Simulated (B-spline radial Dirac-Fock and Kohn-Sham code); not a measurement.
## Magnetic form factor of the 5f shell of Md³⁺

System: the Md³⁺ ion, 1s2 2s2 2p6 3s2 3p6 3d10 4s2 4p6 4d10 4f14 5s2 5p6 5d10 5f10 6s2 6p6 6d2 (an excited configuration).

Model: relativistic Hartree-Fock (Dirac-Fock) wave functions, averaged over the configuration. Program: a radial atomic solver. ⟨j_K⟩ is the integral of the 5f radial density with the spherical Bessel function j_K(4πsr), s = sin θ/λ.

| s (Å⁻¹) | ⟨j0⟩ | ⟨j2⟩ | ⟨j4⟩ | ⟨j6⟩ |
| --- | --- | --- | --- | --- |
| 0 | 1.0000 | 0.0000 | 0.0000 | 0.0000 |
| 0.05 | 0.9795 | 0.0082 | 0.0000 | 0.0000 |
| 0.1 | 0.9208 | 0.0311 | 0.0004 | 0.0000 |
| 0.15 | 0.8313 | 0.0646 | 0.0021 | 0.0001 |
| 0.2 | 0.7212 | 0.1032 | 0.0059 | 0.0002 |
| 0.25 | 0.6017 | 0.1412 | 0.0124 | 0.0008 |
| 0.3 | 0.4824 | 0.1742 | 0.0217 | 0.0020 |
| 0.35 | 0.3709 | 0.1991 | 0.0335 | 0.0040 |
| 0.4 | 0.2723 | 0.2147 | 0.0467 | 0.0070 |
| 0.45 | 0.1889 | 0.2208 | 0.0605 | 0.0111 |
| 0.5 | 0.1216 | 0.2185 | 0.0739 | 0.0161 |
| 0.6 | 0.0314 | 0.1946 | 0.0961 | 0.0282 |
| 0.7 | -0.0116 | 0.1560 | 0.1094 | 0.0414 |
| 0.8 | -0.0238 | 0.1139 | 0.1129 | 0.0533 |
| 0.9 | -0.0188 | 0.0756 | 0.1081 | 0.0626 |
| 1 | -0.0067 | 0.0446 | 0.0973 | 0.0684 |
| 1.1 | 0.0065 | 0.0220 | 0.0830 | 0.0706 |
| 1.2 | 0.0175 | 0.0073 | 0.0674 | 0.0696 |
| 1.4 | 0.0293 | -0.0045 | 0.0385 | 0.0603 |
| 1.6 | 0.0293 | -0.0027 | 0.0173 | 0.0460 |

Radial moments of the shell: ⟨r²⟩ = 1.124, ⟨r⁴⟩ = 2.332, ⟨r⁶⟩ = 8.457 in powers of bohr.

Values without a named source are computed, but for edge energies of neutral atoms, which are taken from tables.
